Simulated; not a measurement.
Input (HF/def2-TZVP):

Input:
```yaml
crystal:
  periodic: [false, false, false]
  atoms:
    - {symbol: Ba, position_ang: [-0.00000000, -0.00000000, -0.28999881]}
    - {symbol: F, position_ang: [0.00000000, 0.00000000, 1.80443702]}
basis:
  gaussian:
    orbitals: def2-TZVP
hamiltonian:
  xc: {name: HF}
total_charge: 1
relax: {f_tol: 0.003, max_steps: 100}
```

End of the output:

```
Functional definition: HF
integrals: 0.01 GiB planned
542 factors; their error is unknown
mean field: 0.09 GiB planned
mean field evaluation 1: about -3374.5924 eV, gradient 9.4e1 eV
mean field evaluation 2: about -3371.9942 eV, gradient 1.0e2 eV
mean field evaluation 4: about -3387.8751 eV, gradient 7.7e-1 eV
mean field evaluation 8: about -3387.9582 eV, gradient 2.4e-1 eV
mean field -3387.95829937 eV, -124.5051710613 hartree, gradient 2.7e-5 eV, S^2 0.000000; 0 other end points of the search recorded, 0 dependent functions left out
the calculation of the forces begins
reference -3387.95829937 eV, -124.5051710613 hartree; 9, 9 occupied and 62, 62 virtual orbitals, 542 factors
relax step   1: F+E_penalty+E_count = -3387.95829937 eV  Δ(F+E_penalty+E_count) = +0.000e0 eV  max|allowed force component| = 3.021e-1 eV/Å  Δτ_max = 0.0000 Å  (30 SCF iters, accepted)
these checks for a lower state are left out or cut short: starts, cluster_reference, orbital_swaps, neighbouring_geometries, increment
integrals: 0.01 GiB planned
542 factors; their error is unknown
mean field: 0.09 GiB planned
mean field evaluation 16: about -3387.8810 eV, gradient 1.9e-2 eV
mean field -3387.96080130 eV, -124.5052630054 hartree, gradient 1.4e-5 eV, S^2 0.000000; 0 other end points of the search recorded, 0 dependent functions left out
the calculation of the forces begins
reference -3387.96080130 eV, -124.5052630054 hartree; 9, 9 occupied and 62, 62 virtual orbitals, 542 factors
relax step   2: F+E_penalty+E_count = -3387.96080130 eV  Δ(F+E_penalty+E_count) = -2.502e-3 eV  max|allowed force component| = 6.683e-2 eV/Å  Δτ_max = 0.0109 Å  (27 SCF iters, accepted)
these checks for a lower state are left out or cut short: starts, cluster_reference, orbital_swaps, neighbouring_geometries, increment
integrals: 0.01 GiB planned
542 factors; their error is unknown
mean field: 0.09 GiB planned
mean field -3387.96093775 eV, -124.5052680200 hartree, gradient 1.4e-5 eV, S^2 0.000000; 0 other end points of the search recorded, 0 dependent functions left out
the calculation of the forces begins
reference -3387.96093775 eV, -124.5052680200 hartree; 9, 9 occupied and 62, 62 virtual orbitals, 542 factors
relax step   3: F+E_penalty+E_count = -3387.96093775 eV  Δ(F+E_penalty+E_count) = -1.365e-4 eV  max|allowed force component| = 8.409e-4 eV/Å  Δτ_max = 0.0021 Å  (28 SCF iters, accepted)
integrals: 0.01 GiB planned
542 factors; their error is unknown
mean field: 0.09 GiB planned
mean field evaluation 32: about -3387.9609 eV, gradient 1.3e-4 eV
mean field -3387.96093775 eV, -124.5052680200 hartree, gradient 1.4e-5 eV, S^2 0.000000; 1 other end points of the search recorded, 0 dependent functions left out
the calculation of the forces begins
reference -3387.96093775 eV, -124.5052680200 hartree; 9, 9 occupied and 62, 62 virtual orbitals, 542 factors
Total energy: -3387.96093775 eV, -124.5052680200 hartree
Atom 0 at    -0.000000    -0.000000    -0.298806 Å, force    -0.000000     0.000000    -0.000841 eV/Å
Atom 1 at     0.000000     0.000000     1.813244 Å, force     0.000000    -0.000000     0.000841 eV/Å
Dipole moment:    -0.000000     0.000000    -1.584568 e Å
```
